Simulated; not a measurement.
Values are calculated unless marked as measured or tabulated.
Ds6+, 104 electrons, occupied as [Rn] 5f13 6d5 (not the ground configuration).

Code: a radial shooting solver on a logarithmic mesh with Libxc functionals. Model: scalar-relativistic Kohn-Sham, BLYP, spin-polarised, spherical densities, finite nucleus; open shells are filled with parallel spins first (spin-orbit coupling, left out, can overturn this in heavy ions); Fermi nuclear charge, rms radius 6.05 fm (estimated from 0.836 A^(1/3) + 0.57 fm).

Energy parts (eV):
total: -1215412.76
kinetic: 1583685.70
electron-nucleus: -3208072.94
Hartree: 426870.01
exchange-correlation: -17895.53

Orbitals (lengths in bohr, moments of r in powers of bohr; <r^-3> diverges for s and p1/2):
orbital	occ.	eigenvalue (eV)	<r>	<r^-3>
1s up	1	-183018.4	0.01016	-
1s down	1	-183018.4	0.01016	-
2s up	1	-36988.86	0.04262	-
2s down	1	-36988.61	0.04262	-
2p up	3	-28178.82	0.04255	106400
2p down	3	-28178.58	0.04255	106400
3s up	1	-9921.033	0.1111	-
3s down	1	-9920.684	0.1111	-
3p up	3	-7563.939	0.1201	27780
3p down	3	-7563.558	0.1201	27780
3d up	5	-6074.692	0.1107	2505
3d down	5	-6074.289	0.1107	2505
4s up	1	-2859.990	0.2370	-
4s down	1	-2859.620	0.2371	-
4p up	3	-2096.551	0.2647	7997
4p down	3	-2096.239	0.2647	7996
4d up	5	-1529.638	0.2733	678.4
4d down	5	-1529.273	0.2733	678.4
4f up	7	-995.2724	0.2600	159.0
4f down	7	-994.8228	0.2600	159.1
5s up	1	-786.9494	0.4695	-
5s down	1	-785.7926	0.4694	-
5p up	3	-533.9207	0.5409	2257
5p down	3	-532.6663	0.5408	2257
5d up	5	-328.9663	0.6113	168.3
5d down	5	-327.6689	0.6109	168.4
5f up	7	-140.5039	0.7387	28.11
5f down	6	-138.9024	0.7351	28.32
6s up	1	-200.6937	0.9619	-
6s down	1	-198.4011	0.9570	-
6p up	3	-132.5024	1.181	460.3
6p down	3	-129.1913	1.175	470.6
6d up	5	-78.3917	1.525	24.88
6d down	0	-74.7364	1.540	24.67

The highest occupied level is 6d up at -78.392 eV. The spin density at the nucleus is -237.8 e/bohr^3 (1s -1.9, 2s -21.9, 3s -11.4, 4s 29.6, 5s -44.3, 6s -187.9). Summed over all electrons, <r^2> = 42.08 bohr^2, which gives a Langevin (diamagnetic) susceptibility term of -33.3 x 10^-6 cm^3/mol. The density falls to 0.001 e/bohr^3 at r = 3.07 bohr. Spin moment in Bohr magnetons: 6. The electron density at the nucleus is 3.364e+07 e/bohr^3 (large components only).

The run behind this took 0.34 s (wall time) on one thread (processor not recorded).
